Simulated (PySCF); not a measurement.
Run record: excited-state job, `[SiH2](O/C=C\Br)Br`.

Method: TDDFT wB97X-D/def2-SVPD, vertical, gas phase, core orbitals frozen in the response (PySCF 2.14.0, density-fitted response routines). Geometry: GFN2-xTB. The input is one job of a driver script: a line of settings, then coordinates in Å.

Command:
```bash
OMP_NUM_THREADS=1 python probes_run.py task.json out
```

Input:
```
{"job": {"kind": "uv", "xc": "wB97X-D", "basis": "def2-SVPD", "nstates": 8, "ntriplets": 3}, "charge": 0, "multiplicity": 1}
Br     1.295320     1.860561     0.611303
C      1.782401     0.245589    -0.238007
C      0.931141    -0.728128    -0.526144
O     -0.374190    -0.777782    -0.294580
Si    -1.489318     0.195873     0.382204
Br    -3.246470    -1.100212     0.122880
H      2.828152     0.175238    -0.475390
H      1.300054    -1.623629    -1.016449
H     -1.291313     0.362099     1.808481
H     -1.726893     1.395047    -0.396824
```

Estimate the output.

```
coarse grid: 46504 points
cycle   1  E = -5590.8543556231  dE = -1.211e+00  |g| = 6.190e-01  |ddm| = 5.021e+00
cycle   2  E = -5590.8449181084  dE =  9.438e-03  |g| = 7.067e-01  |ddm| = 2.027e+00
cycle   3  E = -5590.9363079899  dE = -9.139e-02  |g| = 8.631e-02  |ddm| = 8.632e-01
cycle   4  E = -5590.9379374221  dE = -1.629e-03  |g| = 2.932e-02  |ddm| = 1.710e-01
cycle   5  E = -5590.9381768190  dE = -2.394e-04  |g| = 8.848e-03  |ddm| = 7.619e-02
cycle   6  E = -5590.9381963638  dE = -1.954e-05  |g| = 2.446e-03  |ddm| = 2.046e-02
cycle   7  E = -5590.9381983494  dE = -1.986e-06  |g| = 7.749e-04  |ddm| = 7.141e-03
final grid: 93192 points
cycle   8  E = -5590.9380981539  dE = -9.931e-07  |g| = 7.656e-04  |ddm| = 9.733e-03
cycle   9  E = -5590.9380982093  dE = -5.539e-08  |g| = 6.657e-04  |ddm| = 2.987e-03
cycle  10  E = -5590.9380983185  dE = -1.092e-07  |g| = 1.173e-04  |ddm| = 1.159e-03
cycle  11  E = -5590.9380983223  dE = -3.829e-09  |g| = 4.704e-05  |ddm| = 2.471e-04
cycle  12  E = -5590.9380983232  dE = -8.567e-10  |g| = 2.170e-05  |ddm| = 1.888e-04
converged SCF energy = -5590.9380983232

Static polarisability (au): isotropic 94.227, principal 70.443 89.689 122.550

Singlet excitations
state   eV       nm        f      main configurations
  1   5.4689    226.7   0.00001   H->L 0.86
  2   6.4769    191.4   0.00013   H->L+2 0.87
  3   6.4905    191.0   0.21294   H->L+1 0.95
  4   6.9429    178.6   0.00015   H-3->L 0.73, H-2->L 0.11
  5   7.1530    173.3   0.00703   H->L+3 0.61, H->L+8 0.08
  6   7.3318    169.1   0.00553   H->L+4 0.42, H-1->L+2 0.23
  7   7.3920    167.7   0.02602   H-1->L+2 0.29, H->L+4 0.23, H-1->L+3 0.22
  8   7.5534    164.1   0.00008   H-3->L+1 0.84, H-2->L+1 0.10

Triplet excitations (Tamm-Dancoff, eV): 4.3099 4.9794 6.2635
```

The SCF starts on a coarse grid where the log names one; the energy can jump when the final grid takes over, and dE then counts from the start density on the new grid. H and L stand for HOMO and LUMO; the number after each pair is its weight.

How does the lowest singlet excitation compare with the HOMO–LUMO gap?

HOMO -9.04 eV and LUMO 1.29 eV give a gap of 10.33 eV; S1 at 5.47 eV lies 4.86 eV below it.

Which computed singlet has the largest oscillator strength, and what do all of them sum to?

State 3 at 6.49 eV (191 nm), f = 0.213; the 8 states sum to 0.252.

In short: HOMO -9.04 eV, LUMO 1.29 eV; lowest singlet 5.47 eV; lowest triplet 4.31 eV (Tamm–Dancoff); mean polarisability 94.2 au.

 The wB97X-D/def2-SVPD calculation is non-relativistic and has no spin–orbit coupling, an omission that weighs most on bromine.

How long does this job take on one thread of an Arm Neoverse N1, no GPU, on a shared host? And the peak memory of the process?

About 83 s, with 0.86 GiB resident at the peak, the Python interpreter and its libraries included.

One conformer stands for the species.
Labels such as C1 count atoms from 1, the log's own numbers from 0.

The pairwise dispersion term of wB97X-D wasn't added to the energies; at a given geometry it leaves orbitals and properties as they are.
